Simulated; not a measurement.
I, configuration [Kr] 4d9 5s2 5p5 6s1 (not the ground configuration).

All-electron calculation, scalar-relativistic Kohn-Sham, SCAN, spin-unpolarised, spherical densities, finite nucleus; meta-GGA in the generalised Kohn-Sham scheme; Fermi nuclear charge, rms radius 4.75 fm. Program: a radial shooting solver on a logarithmic mesh with Libxc functionals.

Energy parts (eV):
| part | energy |
|---|---|
| total | -193622.935 |
| kinetic | 203240.948 |
| electron-nucleus | -467834.937 |
| Hartree | 75905.861 |
| exchange-correlation | -4934.807 |

Orbitals (lengths in bohr, moments of r in powers of bohr; <r^-3> diverges for s and p1/2; r(90%) holds 90 % of the orbital's charge):
| orbital | occ. | eigenvalue (eV) | r(90%) | <r^4> | <r^-3> | <r^2> |
|---|---|---|---|---|---|---|
| 1s | 2 | -33055.51 | 0.0490 | 2.646e-06 | - | 0.001005 |
| 2s | 2 | -5137.957 | 0.181 | 0.0004501 | - | 0.01618 |
| 2p | 6 | -4609.218 | 0.167 | 0.0003261 | 5773 | 0.01282 |
| 3s | 2 | -1055.924 | 0.460 | 0.01916 | - | 0.1122 |
| 3p | 6 | -883.1564 | 0.467 | 0.02020 | 1108 | 0.1126 |
| 3d | 10 | -625.4158 | 0.453 | 0.01773 | 152.0 | 0.09850 |
| 4s | 2 | -198.0091 | 1.06 | 0.5498 | - | 0.6126 |
| 4p | 6 | -143.2115 | 1.15 | 0.7498 | 216.9 | 0.7035 |
| 4d | 9 | -62.8833 | 1.37 | 1.539 | 23.16 | 0.9529 |
| 5s | 2 | -24.3889 | 2.72 | 23.68 | - | 3.962 |
| 5p | 5 | -12.3965 | 3.31 | 52.65 | 24.87 | 5.720 |
| 6s | 1 | -1.9917 | 9.08 | 2876 | - | 43.21 |

The highest occupied level is 6s at -1.992 eV. The density falls to 0.001 e/bohr^3 at r = 4.71 bohr.

Empty levels of this run are not shown, since the potential may be unsettled where no density lies.

Run time: the calculation behind this took 0.43 s on one thread (processor not recorded).
